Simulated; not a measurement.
Results of a calculation; reference values are marked as such.
A nucleus of charge 114.2 with 114 electrons, configuration [Rn] 5f14 6d10 7s2 7p2.

Code: a radial shooting solver on a logarithmic mesh with Libxc functionals. Model: Dirac Kohn-Sham, PBE, spin-unpolarised, spherical densities, finite nucleus; open shells are shared between the two j in proportion to 2j + 1; Fermi nuclear charge, rms radius 6.1 fm (estimated from 0.836 A^(1/3) + 0.57 fm).

Energy parts (hartree):
| part | energy |
|---|---|
| total | -49990.6790 |
| kinetic | 73036.4504 |
| electron-nucleus | -139975.6136 |
| Hartree | 17680.6827 |
| exchange-correlation | -732.1985 |

Orbitals (lengths in bohr, moments of r in powers of bohr):
orbital	occ.	eigenvalue (hartree)	<r>
1s1/2	2	-7419.916	0.009454
2s1/2	2	-1522.361	0.03873
2p1/2	2	-1487.461	0.02979
2p3/2	4	-1041.413	0.04360
3s1/2	2	-409.8256	0.1030
3p1/2	2	-391.8616	0.09490
3p3/2	4	-283.6609	0.1195
3d3/2	4	-254.6723	0.1017
3d5/2	6	-236.6728	0.1083
4s1/2	2	-118.2698	0.2212
4p1/2	2	-109.2708	0.2162
4p3/2	4	-78.24894	0.2609
4d3/2	4	-64.08693	0.2520
4d5/2	6	-59.18999	0.2637
4f5/2	6	-40.63391	0.2427
4f7/2	8	-39.18398	0.2481
5s1/2	2	-31.34320	0.4363
5p1/2	2	-27.24852	0.4420
5p3/2	4	-18.24755	0.5286
5d3/2	4	-12.24091	0.5564
5d5/2	6	-10.98461	0.5817
5f5/2	6	-3.85630	0.6633
5f7/2	8	-3.58139	0.6790
6s1/2	2	-6.04674	0.8820
6p1/2	2	-4.52430	0.9350
6p3/2	4	-2.55970	1.161
6d3/2	4	-0.80119	1.472
6d5/2	6	-0.63805	1.582
7s1/2	2	-0.62888	2.148
7p1/2	0.666667	-0.30299	2.632
7p3/2	1.33333	-0.13782	3.779

The highest occupied level is 7p3/2 at -3.750 eV. The electron density at the nucleus is 4.275e+07 e/bohr^3. The density falls to 0.001 e/bohr^3 at r = 4.73 bohr.

Time and hardware: the run behind this took 0.22 s of wall time on one thread (processor not recorded).
